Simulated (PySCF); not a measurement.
Compound: C₃H₁₀AlN.
Atom-mapped SMILES: `[CH2:1]=[CH:2][CH2:3][AlH2-:4][NH3+:5]` (hydrogens: H6, H7 on C1; H8 on C2; H9, H10 on C3; H11, H12 on Al4; H13, H14, H15 on N5)
Bond orders are those of one Lewis drawing.

Computed by this run: PBE0-D3(BJ)/def2-SVP geometry optimisation, gas phase (PySCF 2.14.0); density fitting, grid level 1; the optimiser is geomeTRIC in internal coordinates, started from a GFN2-xTB structure with every atom displaced at random (about 0.01 Å).

Step 0: E = -11346.9096 eV
```
atom  x, y, z in Å  |  force x, y, z in eV/Å
C1     -1.5956    1.0618   -0.1868   -1.219   2.954   0.019
C2     -1.1072    0.0176   -0.8072    1.045  -1.848  -0.592
C3     -0.6978   -1.2254   -0.1481    0.405  -0.025   0.794
Al4     1.2701   -1.1546    0.5753   -1.482   0.515   0.137
N5      1.2911    0.8736    0.8796   -0.626  -0.137   0.572
H6     -1.8745    1.9944   -0.7256    0.214  -0.508   0.204
H7     -1.8562    1.0666    0.8608   -0.128  -0.198   0.630
H8     -0.8898    0.0894   -1.8747   -0.023   0.062  -0.258
H9     -1.3078   -1.4032    0.7648    0.168   0.018  -0.205
H10    -0.8295   -2.0766   -0.8063    0.040  -0.548  -0.331
H11     2.4273   -1.3330   -0.3905    0.909  -0.211  -0.896
H12     1.4481   -1.6436    2.0534   -0.013  -0.278   0.474
H13     2.0038    1.3732    0.3734    0.450   0.292  -0.258
H14     0.3678    1.2071    0.5304    0.181  -0.018  -0.022
H15     1.3539    1.1347    1.8698    0.078  -0.070  -0.268
```

Step 1: E = -11347.0986 eV
```
atom  x, y, z in Å  |  force x, y, z in eV/Å
C1     -1.6676    1.0892   -0.2218    0.226  -0.244   0.052
C2     -1.0902   -0.0018   -0.7732   -0.115   0.098   0.036
C3     -0.7138   -1.2485   -0.0841    0.147   0.006  -0.335
Al4     1.2152   -1.1183    0.5565    0.159  -0.093  -0.093
N5      1.3110    0.8995    0.9078    0.055   0.068  -0.027
H6     -1.8557    1.9863   -0.8087   -0.092   0.123  -0.082
H7     -1.9981    1.0877    0.8242   -0.059   0.008  -0.032
H8     -0.8086    0.0748   -1.8343    0.032  -0.029   0.032
H9     -1.3655   -1.4469    0.7766    0.006  -0.014   0.200
H10    -0.7672   -2.1201   -0.7625   -0.003   0.104   0.056
H11     2.4084   -1.3114   -0.5514   -0.342   0.038   0.239
H12     1.4298   -1.6959    2.0499    0.041   0.024  -0.118
H13     2.0400    1.3842    0.3809   -0.011  -0.082   0.043
H14     0.4056    1.3059    0.6115   -0.006  -0.068   0.025
H15     1.4604    1.0976    1.8970   -0.038   0.061   0.003
```

**Question.** Estimate the geometry and energy of step 2. (The exact step hangs on the optimiser's Hessian estimate; all steps are aligned on step 1, rigid shifts and turns removed.)

**Answer.** E = -11347.1157 eV, largest force 0.113 eV/Å
```
atom  x, y, z in Å  |  force x, y, z in eV/Å
C1     -1.6763    1.0969   -0.2415    0.033  -0.067   0.045
C2     -1.0839    0.0043   -0.7676   -0.037   0.012  -0.084
C3     -0.7021   -1.2393   -0.0782   -0.039   0.067  -0.010
Al4     1.2168   -1.1183    0.5628    0.036  -0.067  -0.083
N5      1.3232    0.8953    0.9287   -0.013   0.007   0.054
H6     -1.8868    1.9796   -0.8517    0.007  -0.018   0.018
H7     -2.0454    1.1007    0.7911   -0.014   0.017   0.004
H8     -0.7905    0.0706   -1.8254    0.042  -0.007  -0.003
H9     -1.3422   -1.4416    0.7966    0.023   0.021   0.031
H10    -0.7573   -2.1063   -0.7570    0.001   0.008   0.016
H11     2.3399   -1.3158   -0.5783   -0.054   0.030   0.076
H12     1.4678   -1.7135    2.0347    0.029  -0.004  -0.027
H13     2.0444    1.3760    0.3904    0.002  -0.024  -0.001
H14     0.4107    1.2955    0.6484    0.010  -0.016  -0.029
H15     1.4853    1.0980    1.9153   -0.024   0.039  -0.007
```

The energy changes by -0.0172 eV. The first-order estimate −F·Δx gives -0.0324 eV and the mean of the old and new forces, exact on a quadratic surface, -0.0172 eV. The step makes an angle of 73° with the force vector and moves no atom by more than 0.074 Å.

The cost below is that of the whole optimisation. Time: 84 s; peak memory 0.58 GiB. Hardware: Arm Neoverse V1, one thread, shared host with 64 logical CPUs at a one-minute load of 41.
